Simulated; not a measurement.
Task: Predict a relaxed structure of Tc(SMe)(CO)5 (C₆H₃O₅STc), charge 0, singlet, at r2SCAN-D4/def2-SVP.

Result: 
```xyz
16

Tc   -0.471    0.762    0.097
S    -0.539   -1.766   -0.002
C     1.176   -2.326   -0.268
H     1.591   -1.981   -1.228
H     1.138   -3.425   -0.290
H     1.852   -2.027    0.549
C    -0.475    2.698    0.205
O    -0.463    3.849    0.269
C    -1.835    0.543    1.539
O    -2.612    0.380    2.362
C     0.883    0.723   -1.358
O     1.654    0.666   -2.203
C    -1.911    0.640   -1.278
O    -2.728    0.509   -2.067
C     0.963    0.492    1.451
O     1.778    0.264    2.221
```
The metal has 6 neighbours: S 2.53 Å, C 1.94 Å, C 2.00 Å, C 1.99 Å, C 2.00 Å, C 1.99 Å. This is one stationary point.

In the def2 sets Tc takes a core potential; there is no spin–orbit coupling.

Cost: the r2SCAN-D4/def2-SVP relaxation behind this (16 atoms in its input) took 55 s (wall time) on 6 threads of Intel Xeon at 2.7 GHz. The host was shared with other jobs. The program was a development build.
